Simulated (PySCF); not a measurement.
Compound: C3H11ClPSi (charge +1).
SMILES with atom numbers: `[PH3+:1][SiH2:2][CH2:3][CH2:4][CH2:5][Cl:6]` (hydrogens: H7, H8, H9 on P1; H10, H11 on Si2; H12, H13 on C3; H14, H15 on C4; H16, H17 on C5)

Structure used (PBE0-D3(BJ)/def2-SVP), in Å, numbered top down from 1:
```
atom  x, y, z in Å
P1     2.0554   -0.0879    1.3421
Si2    1.1836   -0.7892   -0.7010
C3    -0.6773   -1.0079   -0.6072
C4    -1.5839    0.1877   -0.8911
C5    -1.6001    1.2531    0.1769
Cl6    0.0234    2.0305    0.3567
H7     1.1159    0.0171    2.3880
H8     3.0276   -0.9821    1.8506
H9     2.7217    1.1543    1.3150
H10    1.7303    0.2169   -1.6440
H11    1.8834   -2.0972   -0.8185
H12   -0.9298   -1.4868    0.3557
H13   -0.8591   -1.7916   -1.3655
H14   -2.6215   -0.1738   -0.9900
H15   -1.3285    0.6466   -1.8597
H16   -2.2843    2.0733   -0.0736
H17   -1.8660    0.8610    1.1686
```

All values: PBE0/def2-SVPD (PySCF, non-relativistic), on one gas-phase PBE0-D3(BJ)/def2-SVP geometry that isn't relaxed in the solvent. The solvent is an IEF-PCM continuum (van der Waals radii × 1.2), and excitations are vertical TDDFT with non-equilibrium linear response and a frozen core. The model holds no explicit solvent molecules, cavitation or dispersion.

```
run  E − E(gas) (kcal/mol)  HOMO (eV)  HOMO–LUMO gap (eV)  lowest singlet (eV)  static polarisability (au)
gas                   0.00     -12.66                7.57                 6.48                        97.4
  P                 -27.30     -10.67                7.83                 6.72                       110.9
  Q                 -43.16      -9.59                8.03                 6.91                       123.8
```

Task: The runs were made in chloroform and cyclohexane. Which run belongs to which solvent?

Result: P = cyclohexane, Q = chloroform. The dielectric constants are 2.017 (cyclohexane), 4.711 (chloroform), and the energy falls further as ε rises. The optical constants n² used for the excitations are 2.04, 2.09 in the same order. In this model the ground state sees the solvent through ε alone.

Task: How constant is the ratio of the lowering to 1 − 1/ε?

Result: 
```csv
solvent,1 − 1/ε,E − E(gas) (kcal/mol),ratio (kcal/mol),polarisation term (kcal/mol)
cyclohexane,0.504,-27.30,-54.2,-27.54
chloroform,0.788,-43.16,-54.8,-43.96
```

The ratio changes by +1.2 % in size from cyclohexane to chloroform. The polarisation term is half the interaction of the solute with the induced surface charges.

Timing: 3 timed runs behind this (TDDFT PBE0/def2-SVPD; inputs of 17 atoms) took 30 s to 6.3 min of wall time each, on one thread (processor not recorded).
